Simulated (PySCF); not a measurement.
Telling settings apart by their effects on B97-2/pcSseg-2 results

Settings: PySCF, density fitting, no solvent, no relativity; the PBE0-D3(BJ)/def2-TZVP geometry of a molecule is the same in every run. Shieldings use GIAOs. Starting from B97-2/pcSseg-2, one thing was changed at a time: the functional to KT3, the functional to PBE0, the functional to wB97X-D.

Changes against B97-2/pcSseg-2 in 4 molecules:

```json
{"molecule": "Oc1ccncc1", "changed to": "KT3", "mean 17O shielding (ppm)": "-8.7", "mean 1H shielding (ppm)": "+0.21", "HOMO energy (eV)": "+1.07", "mean 13C shielding (ppm)": "+6.6"}
{"molecule": "Oc1ccncc1", "changed to": "PBE0", "mean 17O shielding (ppm)": "-0.4", "mean 1H shielding (ppm)": "-0.17", "HOMO energy (eV)": "-0.28", "mean 13C shielding (ppm)": "-2.3"}
{"molecule": "Oc1ccncc1", "changed to": "wB97X-D", "mean 17O shielding (ppm)": "+5.0", "mean 1H shielding (ppm)": "-0.07", "HOMO energy (eV)": "-2.05", "mean 13C shielding (ppm)": "-3.8"}
{"molecule": "[O-][n+]1ccccc1", "changed to": "KT3", "mean 17O shielding (ppm)": "-8.2", "mean 1H shielding (ppm)": "+0.25", "HOMO energy (eV)": "+0.77", "mean 13C shielding (ppm)": "+6.6"}
{"molecule": "[O-][n+]1ccccc1", "changed to": "PBE0", "mean 17O shielding (ppm)": "-2.7", "mean 1H shielding (ppm)": "-0.18", "HOMO energy (eV)": "-0.24", "mean 13C shielding (ppm)": "-2.1"}
{"molecule": "[O-][n+]1ccccc1", "changed to": "wB97X-D", "mean 17O shielding (ppm)": "+14.4", "mean 1H shielding (ppm)": "-0.12", "HOMO energy (eV)": "-1.93", "mean 13C shielding (ppm)": "-3.8"}
{"molecule": "C#CC(=O)OC", "changed to": "KT3", "mean 17O shielding (ppm)": "+6.3", "mean 1H shielding (ppm)": "-0.02", "HOMO energy (eV)": "+1.16", "mean 13C shielding (ppm)": "+4.2"}
{"molecule": "C#CC(=O)OC", "changed to": "PBE0", "mean 17O shielding (ppm)": "-5.6", "mean 1H shielding (ppm)": "-0.11", "HOMO energy (eV)": "-0.30", "mean 13C shielding (ppm)": "-1.5"}
{"molecule": "C#CC(=O)OC", "changed to": "wB97X-D", "mean 17O shielding (ppm)": "-3.4", "mean 1H shielding (ppm)": "-0.02", "HOMO energy (eV)": "-2.20", "mean 13C shielding (ppm)": "-1.9"}
{"molecule": "Oc1ccccn1", "changed to": "KT3", "mean 17O shielding (ppm)": "-7.2", "mean 1H shielding (ppm)": "+0.24", "HOMO energy (eV)": "+0.80", "mean 13C shielding (ppm)": "+6.7"}
{"molecule": "Oc1ccccn1", "changed to": "PBE0", "mean 17O shielding (ppm)": "-0.8", "mean 1H shielding (ppm)": "-0.17", "HOMO energy (eV)": "-0.25", "mean 13C shielding (ppm)": "-2.2"}
{"molecule": "Oc1ccccn1", "changed to": "wB97X-D", "mean 17O shielding (ppm)": "+3.6", "mean 1H shielding (ppm)": "-0.08", "HOMO energy (eV)": "-1.99", "mean 13C shielding (ppm)": "-3.9"}
```

For `Oc1cccnc1` the B97-2/pcSseg-2 run gave mean 17O shielding 226.1 ppm, mean 1H shielding 24.51 ppm, HOMO energy -6.73 eV, mean 13C shielding 43.6 ppm. The changed runs lost their labels:

| run | mean 17O shielding (ppm) | mean 1H shielding (ppm) | HOMO energy (eV) | mean 13C shielding (ppm) |
| --- | --- | --- | --- | --- |
| A | 231.6 | 24.44 | -8.73 | 39.8 |
| B | 226.3 | 24.34 | -6.98 | 41.4 |
| C | 216.7 | 24.71 | -5.93 | 50.2 |

**Question.** Which run belongs to which change?

**Answer.** A: wB97X-D; B: PBE0; C: KT3.

```json
{"run": "A", "change of mean 17O shielding (ppm), here / mean of the others": "+5.5 / +4.9", "change of mean 1H shielding (ppm), here / mean of the others": "-0.07 / -0.07", "change of HOMO energy (eV), here / mean of the others": "-2.00 / -2.04", "change of mean 13C shielding (ppm), here / mean of the others": "-3.8 / -3.4", "next best match": "PBE0"}
{"run": "B", "change of mean 17O shielding (ppm), here / mean of the others": "+0.2 / -2.4", "change of mean 1H shielding (ppm), here / mean of the others": "-0.17 / -0.16", "change of HOMO energy (eV), here / mean of the others": "-0.25 / -0.27", "change of mean 13C shielding (ppm), here / mean of the others": "-2.2 / -2.0", "next best match": "KT3"}
{"run": "C", "change of mean 17O shielding (ppm), here / mean of the others": "-9.4 / -4.4", "change of mean 1H shielding (ppm), here / mean of the others": "+0.20 / +0.17", "change of HOMO energy (eV), here / mean of the others": "+0.80 / +0.95", "change of mean 13C shielding (ppm), here / mean of the others": "+6.6 / +6.0", "next best match": "PBE0"}
```

Each run is given to the change whose mean effect on the other molecules lies nearest, every quantity measured in units of its scatter between molecules.

**Question.** Would one quantity have been enough? Give each run to the change with the nearest mean effect on that quantity alone.

**Answer.** mean 17O shielding: 3 of 3 runs rightly; mean 1H shielding: 3 of 3 runs rightly; HOMO energy: 3 of 3 runs rightly; mean 13C shielding: 3 of 3 runs rightly.

Only sets that this rule tells apart clearly are shown.

Wall time of the runs with 10 to 12 atoms in the input: B97-2/pcSseg-2 NMR shielding (5 runs), 40 to 51 s each; PBE0/pcSseg-2 NMR shielding (5 runs), 47 to 64 s each; wB97X-D/pcSseg-2 NMR shielding (5 runs), 55 to 73 s each; KT3/pcSseg-2 NMR shielding (5 runs), 64 to 70 s each. They ran on one thread of Arm Neoverse N1 or Arm Neoverse V1. Each time covers all that its run computed. The hosts were shared, so the times are rough.
